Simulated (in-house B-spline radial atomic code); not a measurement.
**Pa3+: [Rn] 5f2**

All numbers are computed (Dirac-Kohn-Sham relativistic LDA, spherical fractional occupations; Fermi nucleus of rms radius 5.69952 fm) with an all-electron radial atomic-structure program (B-spline basis), not measured.

Effective charges: Z_r = [3n² - l(l+1)]/(2<r>) from the radius, Z_e = n√(-2ε) from the energy, and Slater's rules. Values are occupation-weighted means over j. An effective charge above Z reflects the relativistic contraction of the inner shells.

| shell | electrons | ε (eV) | <r> (bohr) | Z_r | Z_e | Slater |
| --- | --- | --- | --- | --- | --- | --- |
| 1s | 2 | -111780 | 0.01395 | 107.50 | 90.64 | 90.70 |
| 2s | 2 | -20829 | 0.05778 | 103.85 | 78.25 | 86.85 |
| 2p | 6 | -17728 | 0.05352 | 93.42 | 72.19 | 86.85 |
| 3s | 2 | -5258.2 | 0.1503 | 89.85 | 58.98 | 79.75 |
| 3p | 6 | -4377.2 | 0.1532 | 81.60 | 53.81 | 79.75 |
| 3d | 10 | -3463.2 | 0.1405 | 74.74 | 47.86 | 69.85 |
| 4s | 2 | -1345.5 | 0.327 | 73.40 | 39.78 | 63.25 |
| 4p | 6 | -1052.3 | 0.3494 | 65.83 | 35.18 | 63.25 |
| 4d | 10 | -713.74 | 0.365 | 57.53 | 28.97 | 51.85 |
| 4f | 14 | -370.35 | 0.3629 | 49.60 | 20.87 | 40.45 |
| 5s | 2 | -313.84 | 0.6844 | 54.79 | 24.01 | 33.35 |
| 5p | 6 | -222.1 | 0.7657 | 47.67 | 20.20 | 33.35 |
| 5d | 10 | -115.02 | 0.9091 | 37.95 | 14.54 | 19.85 |
| 6s | 2 | -67.565 | 1.508 | 35.80 | 13.37 | 11.55 |
| 6p | 6 | -45.013 | 1.818 | 29.15 | 10.91 | 11.55 |
| 5f | 2 | -24.477 | 1.488 | 21.17 | 6.71 | 12.65 |

The least bound orbital is 5f7/2 at -24.15 eV, while the most diffuse is 6p3/2 (<r> = 1.889 bohr against 1.503 bohr): energy order and size order differ.

Spin-orbit splittings of the orbital energies (j = l + 1/2 above j = l - 1/2 when positive): 2p 3569 eV, 3p 820.8 eV, 3d 168.7 eV, 4p 213.2 eV, 4d 39.58 eV, 4f 10.25 eV, 5p 49.99 eV, 5d 7.411 eV, 6p 8.441 eV, 5f 0.7603 eV.

For the 1s electron the small component carries 12.3 % of the norm, the zero-frequency Breit interaction raises the level by 486.5 eV, self-energy by 331.4 eV, and vacuum polarisation lowers it by 81.22 eV.

Cost: the run behind this needed 2.4 s of wall time on one thread (processor not recorded).
